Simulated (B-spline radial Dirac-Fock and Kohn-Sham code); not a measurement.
# Pu 5f7/2: cross section and angular parameters

System: atomic plutonium, [Rn] 5f6 7s2; threshold 5.56 eV (orbital energy of the model). Method: Dirac-Hartree-Slater photoionisation with a Latter tail; cross sections with all multipoles, angular parameters from the dipole term and its interference with E2. Computed with a radial B-spline solver.

Input file task.json (cfg lists n, l and occupation; rrms is the nuclear radius in fm):

```json
{"items": [{
  "Z": 94,
  "q": 0,
  "cfg": [[1, 0, 2], [2, 0, 2], [2, 1, 6], [3, 0, 2], [3, 1, 6], [3, 2, 10], [4, 0, 2], [4, 1, 6], [4, 2, 10], [4, 3, 14], [5, 0, 2], [5, 1, 6], [5, 2, 10], [5, 3, 6], [6, 0, 2], [6, 1, 6], [7, 0, 2]],
  "A": 244,
  "rrms": 5.8948,
  "do": "xps",
  "hv": [56.0, 60.6, 111.0, 150, 165.0, 182.0, 187.0, 200, 255.0, 290.0, 300, 348.0, 370.0, 400, 600, 878.0, 1253.6, 1370.0, 2070.0, 2470.0, 2570.0, 2920.0, 2940.0, 2984.4, 2990.0, 4460.0, 7250.0, 9251.7, 12100.0],
  "edges": {"K": 121791.0, "L1": 23104.0, "L2": 22266.0, "L3": 18057.0, "M1": 5933.0, "M2": 5547.0, "M3": 4563.0, "M4": 3970.0, "M5": 3775.0, "N1": 1559.0, "N2": 1380.0, "N3": 1123.0, "N4": 846.0, "N5": 798.0, "N6": 436.0, "N7": 424.0, "O1": 350.0, "O2": 283.0, "O3": 213.0, "O4": 113.0, "O5": 102.0}
}]}
```

Launch: `python xray2_run.py task.json out`

For linearly polarised light dσ/dΩ = σ/(4π) [1 + β P₂(cos θ) + (δ + γ cos²θ) sin θ cos φ], with θ from the polarisation vector and φ the angle between the beam and the projection of the electron momentum on the plane normal to the polarisation.

```tsv
hν (eV)	σ (kb)	β	γ	δ
56	7890	0.397	0.002	0.009
60.6	7640	0.395	0.002	0.009
111	2120	0.649	-0.010	0.010
150	422	1.109	-0.060	0.014
165	204	1.376	-0.108	0.022
182	81.8	1.724	-0.209	0.041
187	61.7	1.807	-0.254	0.050
200	30.3	1.737	-0.397	0.086
255	35.1	-0.889	-0.019	0.026
290	60.1	-0.442	0.042	0.002
300	66.3	-0.343	0.045	-0.001
348	?	?	?	?
370	92.1	0.102	0.035	-0.008
400	95.7	0.220	0.027	-0.009
600	77.6	0.648	-0.018	-0.001
878	43.6	0.895	-0.027	0.016
1253.6	20.6	1.035	0.024	0.036
1370	16.7	1.058	0.048	0.042
2070	5.66	1.110	0.224	0.074
2470	3.40	1.109	0.332	0.090
2570	3.02	1.107	0.359	0.094
2920	2.05	1.097	0.451	0.108
2940	2.01	1.097	0.456	0.109
2984.4	1.92	1.095	0.467	0.110
2990	1.90	1.095	0.469	0.111
4460	0.514	1.027	0.810	0.168
7250	0.0896	0.900	1.276	0.273
9251.7	0.0352	0.826	1.510	0.346
12100	0.0121	0.742	1.754	0.445
```

Task: Give the values at 348 eV.

Result: σ = 87.0 kb, β = -0.005, γ = 0.041, δ = -0.007.
